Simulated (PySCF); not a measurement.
Isomers of C7H12, one GFN2-xTB conformer each. Single-point energies are computed at PBE0/pcSseg-1 (PySCF, gas phase, no added dispersion term), electronic only.

```csv
SMILES,GFN2-xTB relative energy (kJ/mol)
C=C(C)C(=C)CC,37.4
CCC1=C(C)CC1,0.0
C#CCCC(C)C,69.4
C=C1C[C@@]1(C)CC,52.1
C=C(CC)C1CC1,31.8
CCCCC1C=C1,153.0
C=C[C@H](C)C1CC1,40.5
```

Conformers: `[CH2:1]=[C:2]([CH3:3])[C:4](=[CH2:5])[CH2:6][CH3:7]` with C1–C2–C4–C5 175°, C2–C4–C6–C7 -76°; `[CH3:1][CH2:2][C:3]1=[C:4]([CH3:5])[CH2:6][CH2:7]1` with C1–C2–C3–C4 -116°; `[CH:1]#[C:2][CH2:3][CH2:4][CH:5]([CH3:6])[CH3:7]` with C2–C3–C4–C5 59°, C3–C4–C5–C6 -173°; `[CH2:1]=[C:2]1[CH2:3][C@@:4]1([CH3:5])[CH2:6][CH3:7]` with C3–C4–C6–C7 -76°; `[CH2:1]=[C:2]([CH2:3][CH3:4])[CH:5]1[CH2:6][CH2:7]1` with C1–C2–C3–C4 0°, C1–C2–C5–C6 -35°; `[CH3:1][CH2:2][CH2:3][CH2:4][CH:5]1[CH:6]=[CH:7]1` with C1–C2–C3–C4 180°, C2–C3–C4–C5 179°, C3–C4–C5–C6 -147°; `[CH2:1]=[CH:2][C@H:3]([CH3:4])[CH:5]1[CH2:6][CH2:7]1` with C1–C2–C3–C4 -119°, C2–C3–C5–C6 -153°.

Question: What does PBE0/pcSseg-1 give for the same structures?

Answer: 
```
          SMILES  PBE0/pcSseg-1 E (Eh)  PBE0/pcSseg-1 (kJ/mol)  GFN2-xTB (kJ/mol)  point group
   C=C(C)C(=C)CC            -273.55547                     0.0               37.4           C1
    CCC1=C(C)CC1            -273.55492                     1.5                0.0           C1
    C=C(CC)C1CC1            -273.54489                    27.8               31.8           Cs
C=C[C@H](C)C1CC1            -273.54271                    33.5               40.5           C1
C=C1C[C@@]1(C)CC            -273.53383                    56.8               52.1           C1
      C#CCCC(C)C            -273.52787                    72.5               69.4           C1
      CCCCC1C=C1            -273.50153                   141.6              153.0           C1
```

GFN2-xTB puts CCC1=C(C)CC1 lowest instead; measured from each level's own lowest isomer, the values differ by up to 37.4 kJ/mol (C=C(C)C(=C)CC: 37.4 against 0.0). As drawn, the highest has a three-membered ring, which the lowest lacks. Neighbours about 10 kJ/mol apart or less (C=C(C)C(=C)CC and CCC1=C(C)CC1; C=C(CC)C1CC1 and C=C[C@H](C)C1CC1) can change places with a better method, another conformer or zero-point energy.

Question: Which frontier levels, dipoles and rotational constants go with these structures?

Answer: 
```tsv
SMILES	HOMO (eV, PBE0/pcSseg-1)	LUMO (eV)	dipole (D)	A, B, C (MHz)
C=C(C)C(=C)CC	-6.66	-0.71	0.10	3692, 2110, 1524
CCC1=C(C)CC1	-6.47	0.94	0.30	3918, 1982, 1461
C=C(CC)C1CC1	-6.67	0.58	0.67	6345, 1485, 1350
C=C[C@H](C)C1CC1	-7.38	0.55	0.33	3905, 1939, 1439
C=C1C[C@@]1(C)CC	-7.37	0.42	0.52	4286, 1824, 1669
C#CCCC(C)C	-7.67	1.13	0.62	4312, 1450, 1431
CCCCC1C=C1	-7.12	0.12	0.38	9575, 1016, 977.2
```

Question: As an exercise, what shares would exp(−E/RT) give at 298.15 K from these electronic energies alone (no entropy, no degeneracies)?

Answer: RT = 2.479 kJ/mol: C=C(C)C(=C)CC 64.3 %, CCC1=C(C)CC1 35.7 %, C=C(CC)C1CC1 under 0.1 %, C=C[C@H](C)C1CC1 under 0.1 %, C=C1C[C@@]1(C)CC under 0.1 %, C#CCCC(C)C under 0.1 %, CCCCC1C=C1 under 0.1 %.

Run times: 7 timed runs behind this (PBE0/pcSseg-1 NMR shielding; inputs of 19 atoms) took 19 to 61 s of wall time each (median 26 s), on one thread of various Arm Neoverse processors (where recorded). Some hosts were shared with other jobs, which can slow a run.
